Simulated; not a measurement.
Calculated with an electronic-structure code (gas phase, PBE0-D4/def2-TZVP geometries, no zero-point term in ΔE). CCSD(T)/CBS adds triple-zeta CCSD(T) − MP2 to the extrapolated MP2 energy (def2 sets, frozen cores). Functionals use def2-TZVPP. One conformer a species, not always the lowest.

Consider the redistribution: `FBO[SiH2][SiH3]` + `FC[SiH2][SiH3]` → `[SiH3][SiH2][SiH2][SiH3]` + `FBOCF`.

`FBO[SiH2][SiH3]`:

Cartesian coordinates in Å:
```
F 1.667 0.847 1.067
B 0.555 1.330 1.623
O -0.645 0.967 1.153
Si -1.204 -0.025 -0.067
Si 0.509 -1.071 -1.278
H 0.661 2.085 2.541
H -2.034 0.826 -0.957
H -2.083 -1.034 0.579
H 1.331 -1.938 -0.395
H 1.376 -0.067 -1.946
H -0.135 -1.920 -2.320
```

`FC[SiH2][SiH3]`:

Z-matrix (Å, degrees):
```
C
Si 1 1.902
F 1 1.391 2 110.2
H 1 1.095 2 110.9 3 -119.8
H 1 1.095 2 111.5 3 120.0
Si 2 2.339 1 110.4 3 53.7
H 2 1.491 1 107.0 3 174.2
H 2 1.488 1 109.6 3 -68.4
H 6 1.486 2 110.7 1 -65.6
H 6 1.488 2 110.0 1 174.1
H 6 1.488 2 109.7 1 54.7
```

`[SiH3][SiH2][SiH2][SiH3]`:

Z-matrix (Å, degrees):
```
Si
Si 1 2.338
H 1 1.488 2 111.3
H 1 1.488 2 109.6 3 120.3
H 1 1.488 2 109.9 3 -120.5
Si 2 2.338 1 109.8 3 177.7
H 2 1.490 1 109.3 3 -62.8
H 2 1.490 1 109.9 3 55.8
Si 6 2.338 2 109.8 1 56.6
H 6 1.490 2 109.1 1 -63.0
H 6 1.490 2 110.6 1 178.1
H 9 1.488 6 111.3 2 177.5
H 9 1.488 6 109.6 2 -62.2
H 9 1.488 6 109.9 2 57.0
```

`FBOCF`:

Cartesian coordinates in Å:
```
F -2.043 -0.693 1.351
B -1.174 -0.034 0.611
O 0.035 -0.609 0.418
C 0.978 -0.006 -0.399
F 0.863 -0.508 -1.663
H -1.459 1.035 0.157
H 0.831 1.077 -0.454
H 1.969 -0.262 -0.021
```

```csv
level,ΔE (eV)
PBE0-D4,0.81
PBE0,0.83
SCS-MP2/def2-TZVPP,1.08
HF/def2-QZVPP,1.17
MP2/def2-QZVPP,1.08
SCS-MP2/def2-QZVPP,1.12
HF/CBS(def2),1.17
MP2/CBS(def2),1.10
```

(1) What does CCSD(T)/CBS give? (Best estimate.)

Largest T1 diagnostic among the species: 0.014.

Results:

(1) Computed: +1.02 eV. The listed levels differ from it by -0.21, -0.19, 0.06, 0.15, 0.06, 0.10, 0.15, 0.08 eV.

From PBE to PBE0 (25 % exact exchange), in def2-TZVPP and without D4, ΔE moves by +0.04 eV. In def2-TZVPP, CCSD(T) changes the Hartree–Fock value by −0.19 eV (the triples alone add −0.04 eV) and MP2 changes it by −0.11 eV.

CCSD(T)/CBS has its own doubt, a few kJ/mol and more with outer-core shells, so smaller differences from it don't rank the levels.

Wall-clock times of runs on species here (8 to 14 atoms): PBE0-D4/def2-TZVPP single point (4 runs), 1.9 to 4.8 s each; MP2/def2-QZVPP single point (4 runs), 15 to 30 s each; PBE0-D4/def2-TZVP relaxation (4 runs), 20 to 43 s each; CCSD(T)/def2-TZVPP single point (4 runs), 74 s to 10 min each; PBE0-D4/def2-TZVP vibrational analysis (2 runs), 2.9 to 3.4 min each. They ran on 2 to 4 threads of various Arm Neoverse processors. The hosts were shared, so the times are rough. The program was a development build.
